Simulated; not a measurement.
Ideal-gas functions of CH2FNOSi, SMILES `O[Si]1(F)C=N1` at 600 K and 1 bar, from a frequency run at PBE0-D4/def2-TZVP.

Molar mass 91.12 g/mol, point group C1 (symmetry number 1), electronic degeneracy 1, moments of inertia 73.124, 118.695, 166.369 u Å². Harmonic wavenumbers (cm⁻¹, unscaled): 223, 274, 313, 329, 331, 704, 786, 828, 846, 1012, 1038, 1233, 1501, 3095, 3921.

Use S(trans) = R[1.5 ln M + 2.5 ln T − 1.1517]; rotational temperatures θ = 24.2544 K / I; S(rot) = R[ln(√π/σ · √(T³/θAθBθC)) + 1.5]; for each mode x = 1.438777 ν̃/T, S = R[x/(eˣ − 1) − ln(1 − e⁻ˣ)] and H = RT x/(eˣ − 1); 1 cm⁻¹ = 0.0119627 kJ/mol; R = 8.31446 J/(mol·K).

**Question.** By hand: the entropy, in J/(mol·K).

**Answer.** Translation 179.7. Rotation: θ = 0.3317, 0.2043, 0.1458 K, giving 116.2. Vibration, mode by mode: 13.62, 11.95, 10.89, 10.50, 10.45, 4.88, 4.18, 3.86, 3.73, 2.72, 2.59, 1.79, 1.07, 0.04, 0.01, in all 82.3. Electronic 0.0. Sum 378.2 J/(mol·K).

**Question.** By hand: H − E and G − E in kJ/mol, counted from the electronic energy.

**Answer.** Zero-point energy ½ × 16434 × 0.0119627 = 98.3; thermal vibration 27.5; translation, rotation and pV give 4 RT = 20.0. H − E = 145.8 kJ/mol, and G − E = 145.8 − 600 × 378.2/1000 = -81.1 kJ/mol.

Vibration gives 22 % of the entropy. The sum counts one conformer and one mirror image; others add a mixing term.

Wall-clock times of runs on this molecule (7 atoms): PBE0-D4/def2-TZVP relaxation, 43 s; PBE0-D4/def2-TZVP vibrational analysis, 1.8 min. They ran on 2 threads of Arm Neoverse V1. The hosts were shared, so the times are rough. The program was a development build.
